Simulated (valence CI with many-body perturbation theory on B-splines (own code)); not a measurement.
## Mt⁹⁶⁺: one-electron terms

Computed by configuration interaction combined with many-body perturbation theory (CI+MBPT): three valence electrons over a frozen Dirac-Fock core [Ne], radial functions for each j: 11 s, 11 p, 10 d, 8 f, 5 g, 2 h, with the one-electron correlation potential Σ1, the two-electron term Σ2, the three-electron term Σ3, Breit, model QED; selected CI, second order for the rest, scaled by the run's own slope (own B-spline code, finite nucleus).

The last digits are not significant, and no measured levels were compared; by estimate large intervals hold to a few tenths of a per cent, small ones and those within an open d or f shell to about a per cent.

These are the spectroscopic orbitals of the CI (the correlating ones are not listed), shaped by the core and the other valence electrons. h is the expectation value of the core's Dirac-Fock operator, without the valence repulsion; Σ1 is computed up to l = 3 at one energy for each symmetry, that of its lowest orbital but kept below the first core excitation, so for empty shells it is not the orbital's own correlation shift; Breit and QED include the response of the core.

| Orbital | h (hartree) | Σ1 (cm⁻¹) | Breit (cm⁻¹) | QED (cm⁻¹) | ⟨r⟩ (bohr) |
| --- | --- | --- | --- | --- | --- |
| 3s1/2 | -696.46 | -10099 | 223732 | 193634 | 0.1056 |
| 4s1/2 | -371.08 | -3366 | 83626 | 76191 | 0.2001 |
| 5s1/2 | -229.28 | -1540 | 39020 | 36922 | 0.3259 |
| 6s1/2 | -155.37 | -837 | 21545 | 20594 | 0.4825 |
| 7s1/2 | -112.12 | -506 | 13130 | 12623 | 0.6700 |
| 8s1/2 | -84.673 | -329 | 8586 | 8285 | 0.8884 |
| 3p1/2 | -685.56 | -14075 | 378352 | 49353 | 0.09722 |
| 4p1/2 | -366.68 | -4699 | 141647 | 19056 | 0.1928 |
| 5p1/2 | -227.12 | -2170 | 65164 | 9264 | 0.3193 |
| 6p1/2 | -154.16 | -1185 | 36051 | 5175 | 0.4767 |
| 7p1/2 | -111.37 | -718 | 21998 | 3176 | 0.6650 |
| 8p1/2 | -84.182 | -468 | 14398 | 2086 | 0.8842 |
| 3p3/2 | -587.56 | -8474 | 143163 | 46311 | 0.1160 |
| 4p3/2 | -326.81 | -3156 | 57397 | 19070 | 0.2181 |
| 5p3/2 | -207.24 | -1528 | 34780 | 9603 | 0.3513 |
| 6p3/2 | -142.88 | -857 | 19774 | 5490 | 0.5154 |
| 7p3/2 | -104.38 | -529 | 12295 | 3425 | 0.7105 |
| 8p3/2 | -79.553 | -350 | 8163 | 2279 | 0.9362 |
| 3d3/2 | -576.13 | -11847 | 138967 | -401 | 0.09768 |
| 4d3/2 | -322.46 | -3556 | 53174 | 686 | 0.2009 |
| 5d3/2 | -205.12 | -1619 | 25863 | 519 | 0.3350 |
| 6d3/2 | -141.69 | -885 | 14523 | 348 | 0.5000 |
| 7d3/2 | -103.64 | -539 | 8967 | 235 | 0.6960 |
| 3d5/2 | -557.59 | -8395 | 65195 | 7575 | 0.1028 |
| 4d5/2 | -314.45 | -2473 | 23791 | 3844 | 0.2073 |
| 5d5/2 | -201 | -1129 | 12088 | 2099 | 0.3428 |
| 6d5/2 | -139.3 | -620 | 6778 | 1250 | 0.5093 |
| 7d5/2 | -102.14 | -380 | 4187 | 800 | 0.7068 |
| 4f5/2 | -312.42 | -2617 | 5169 | -1070 | 0.1786 |
| 5f5/2 | -199.98 | -1291 | 3595 | -529 | 0.3146 |
| 6f5/2 | -138.72 | -731 | 2154 | -298 | 0.4817 |
| 7f5/2 | -101.78 | -455 | 1436 | -184 | 0.6797 |
| 4f7/2 | -308.94 | -2269 | 1952 | 814 | 0.1818 |
| 5f7/2 | -198.18 | -1105 | 1332 | 438 | 0.3184 |
| 6f7/2 | -137.68 | -623 | 754 | 261 | 0.4860 |
| 7f7/2 | -101.12 | -386 | 502 | 167 | 0.6847 |
| 5g7/2 | -198.03 |  | 123 | -316 | 0.2782 |
| 6g7/2 | -137.58 |  | 122 | -185 | 0.4460 |
| 7g7/2 | -101.06 |  | 91.5 | -117 | 0.6448 |
| 5g9/2 | -196.98 |  | 38.1 | 245 | 0.2807 |
| 6g9/2 | -136.98 |  | 37.4 | 143 | 0.4487 |
| 7g9/2 | -100.68 |  | 26.6 | 90.1 | 0.6479 |
| 6h9/2 | -136.97 |  |  |  | 0.3975 |
| 6h11/2 | -136.57 |  |  |  | 0.3994 |

Among the shells of the start configuration 3s2 3p1, Σ1 is largest in size for 3p1/2, where it is 0.0094 % of h.

Lowest root of each symmetry, sizes in configuration state functions:

```csv
J,Parity,Roots,Reference,Variational,Second order,Change by selected CI (cm⁻¹),Change by second order (cm⁻¹)
1/2,even,19,93,11252,6528,-15338,0
3/2,even,27,144,19406,16524,-10581,0
5/2,even,26,148,22794,17474,-11292,0
7/2,even,15,110,19748,15677,-9860,-2
9/2,even,8,72,13509,6697,-8798,-2
11/2,even,2,30,7430,10963,-13182,-3
1/2,odd,19,94,11275,9186,-15338,0
3/2,odd,29,150,19700,16268,-12387,0
5/2,odd,24,149,21322,17069,-12298,0
7/2,odd,16,116,18432,22628,-12431,0
9/2,odd,7,65,12466,19853,-7320,-1
11/2,odd,3,28,9631,16831,-10685,-2
```

The run behind this took 83 s on one thread of Arm Neoverse V1. The host was shared with other jobs, which can slow a run.
